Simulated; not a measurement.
Trial structure: TiF4 (intended: SMILES [F][Ti]([F])([F])[F]), positions of Ti1 and F5 exchanged.

```xyz
5

Ti    -0.8423     1.1340     0.9369
F      1.1171     0.7924    -0.9967
F      0.8222    -1.0683     1.0174
F     -1.0954    -0.8625    -0.9565
F     -0.0017     0.0045    -0.0012
```
Charge 0, spin multiplicity 1.

Level of theory: PBE0/def2-TZVP, restricted as run.

After 13 energy evaluations the energy has fallen by 495.4 kcal/mol and the intended bonds are there. Against the start: Newly counted as bonds: Ti1–F2 (2.77 → 1.74 Å), Ti1–F3 (2.76 → 1.74 Å), Ti1–F4 (2.76 → 1.74 Å). The end point (Td): minimum.

Final geometry:
Bond lengths (Å): Ti1–F2 1.740, Ti1–F3 1.740, Ti1–F4 1.740, Ti1–F5 1.740; angles (°): F2–Ti1–F3 109.5, F2–Ti1–F4 109.5, F2–Ti1–F5 109.5, F3–Ti1–F4 109.5, F3–Ti1–F5 109.5, F4–Ti1–F5 109.5.

Bonds are judged by distance (1.2 times the sum of covalent radii, 1.32 for bridging hydrogen, 1.5 where pieces are held stiffly; atoms across a flat four-ring of two O, N, S or halogen bridges, and doubly bridged s-block atoms, are not joined).
